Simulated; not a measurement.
Reaction: GeH3SeF (SMILES [Se]([GeH3])F) → SeF (SMILES F[Se], doublet) + GeH3 (SMILES [GeH3], doublet) (the Ge-Se bond breaks)
Each species at its own B3LYP-D3(BJ)/def2-TZVP minimum.

Total energies in hartree. UHF or UKS for unpaired electrons; spin-orbit terms are left out. Correlated methods leave the cores frozen (noble-gas shells, and filled d and f shells in the p block). No relativity.

```csv
species,HF/cc-pVTZ,CCSD(T)/cc-pVTZ,HF/cc-pVQZ,CCSD(T)/cc-pVQZ,CCSD(T)/cc-pVDZ,CCSDT(Q)/cc-pVDZ
1: GeH3SeF (SMILES F[Se][GeH3]),-4576.50395,-4577.08329,-4576.52178,-4577.14722,-4576.75766,-4576.75968
"2: SeF (SMILES F[Se], doublet)",-2499.32342,-2499.73078,-2499.33765,-2499.78112,-2499.50763,-2499.50905
"3: GeH3 (SMILES [GeH3], doublet)",-2077.10825,-2077.24865,-2077.11207,-2077.25871,-2077.15285,-2077.15348
```

Work out the bond dissociation energy (electronic) in kJ/mol: take Hartree-Fock from cc-pVQZ, extrapolate the CCSD(T) correlation energy as X^-3 (X = 3, 4), and add CCSDT(Q) - CCSD(T) in cc-pVDZ. 1 hartree = 2625.5 kJ/mol.


Species 1: correlation (64·(-0.62544) - 27·(-0.57934))/37 = -0.65908; step -0.00202; E1 = -4576.52178 + (-0.65908) + (-0.00202) = -4577.18288
Species 2: correlation (64·(-0.44347) - 27·(-0.40736))/37 = -0.46982; step -0.00142; E2 = -2499.33765 + (-0.46982) + (-0.00142) = -2499.80889
Species 3: correlation (64·(-0.14664) - 27·(-0.14040))/37 = -0.15119; step -0.00063; E3 = -2077.11207 + (-0.15119) + (-0.00063) = -2077.26389
-1·E1 +1·E2 +1·E3 = 0.11010 hartree = 289.1 kJ/mol.
